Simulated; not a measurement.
Values are calculated unless marked as measured or tabulated.
All-electron atom: Ba V in [Kr] 4d10 5s2 5p4. Code: a radial shooting solver on a logarithmic mesh with Libxc functionals. Model: Dirac Kohn-Sham, XLYP, spin-unpolarised, spherical densities, point nucleus; open shells fill j = l - 1/2 first.

Normalised radial functions P(r) = r R(r) (large component), r in bohr:

| r | 4p3/2 | 4d3/2 | 5p3/2 |
|---|---|---|---|
| 0.003137 | 0.0093 | 0.0001 | 0.0038 |
| 0.004755 | 0.0201 | 0.0004 | 0.0081 |
| 0.007208 | 0.0423 | 0.0012 | 0.0171 |
| 0.01093 | 0.0860 | 0.0037 | 0.0346 |
| 0.01656 | 0.1651 | 0.0108 | 0.0665 |
| 0.02531 | 0.2930 | 0.0313 | 0.1179 |
| 0.03836 | 0.4447 | 0.0833 | 0.1787 |
| 0.05816 | 0.5214 | 0.1993 | 0.2085 |
| 0.08816 | 0.3252 | 0.4057 | 0.1272 |
| 0.1336 | -0.2458 | 0.6410 | -0.1046 |
| 0.2026 | -0.7620 | 0.6464 | -0.3026 |
| 0.3096 | -0.3397 | 0.0816 | -0.0987 |
| 0.4692 | 0.8770 | -0.8344 | 0.3812 |
| 0.7113 | 1.3454 | -1.2434 | 0.3170 |
| 1.078 | 0.6967 | -0.8119 | -0.4413 |
| 1.635 | 0.1359 | -0.2511 | -0.8787 |
| 2.498 | 0.0072 | -0.0287 | -0.5250 |
| 3.786 | 0.0001 | -0.0009 | -0.1141 |
| 5.739 | 0.0000 | 0.0000 | -0.0059 |

4p3/2: eigenvalue -215.31 eV, 2 radial nodes at r = 0.114, 0.351 bohr, <r> = 0.723 bohr, 90 % of the charge inside 1.05 bohr. 4d3/2: eigenvalue -130.21 eV, 1 radial node at r = 0.322 bohr, <r> = 0.792 bohr, 90 % of the charge inside 1.19 bohr. 5p3/2: eigenvalue -52.900 eV, 3 radial nodes at r = 0.113, 0.338, 0.863 bohr, <r> = 1.80 bohr, 90 % of the charge inside 2.59 bohr.

The calculation behind this needed 0.22 s on one thread (processor not recorded).
